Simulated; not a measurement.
C₂H₆ClNbO₃, SMILES `C[O][Nb](=[O])([Cl])[O]C`. The species carries charge 0 and has multiplicity 1. Nb takes the def2 core potential.

Cartesian coordinates in Å:
```
C -1.164 -2.464 0.075
O -0.906 -1.205 0.636
Nb 0.470 0.033 0.904
O 1.867 -0.604 0.187
Cl 0.849 0.390 3.165
O 0.075 1.635 0.023
C 0.544 2.480 -0.994
H -1.925 -2.367 -0.703
H -0.256 -2.893 -0.360
H -1.540 -3.135 0.852
H 1.468 2.091 -1.432
H 0.735 3.473 -0.579
H -0.216 2.566 -1.775
```

List the harmonic frequencies (cm⁻¹, unscaled) at PBE0-D4/def2-TZVP. (An estimate is asked.)

Computed: 58, 75, 82, 86, 90, 102, 174, 176, 221, 275, 301, 422, 594, 609, 1029, 1152, 1169, 1175, 1175, 1185, 1196, 1472, 1474, 1486, 1487, 1490, 1490, 3028, 3029, 3107, 3108, 3113, 3113.

Is this a minimum?

Yes, all 33 modes are real.

Give the ideal-gas thermochemistry at 298.15 K and 1 bar (rigid rotor, harmonic oscillator; point group Cs, symmetry number 1).

Zero-point energy 231.7 kJ/mol; H(298) − E = 262.7 kJ/mol; entropy 446.2 J/(mol·K), of which translation 175.3, rotation 124.0, vibration 146.9; G(298) − E = 129.6 kJ/mol. Modes under 100 cm⁻¹ are hindered rotations or soft bends, so the harmonic entropy is rough.

Rotational constants (cm⁻¹)?

0.04752, 0.04546, 0.02877.

Wall times of runs on this molecule (13 atoms): PBE0-D4/def2-TZVP relaxation, 84 s; PBE0-D4/def2-TZVP vibrational analysis, 2.6 min. They ran on one NVIDIA H100 GPU, with 3 threads (processor not recorded). Some GPUs were shared, so the times are rough. The program was a development build.
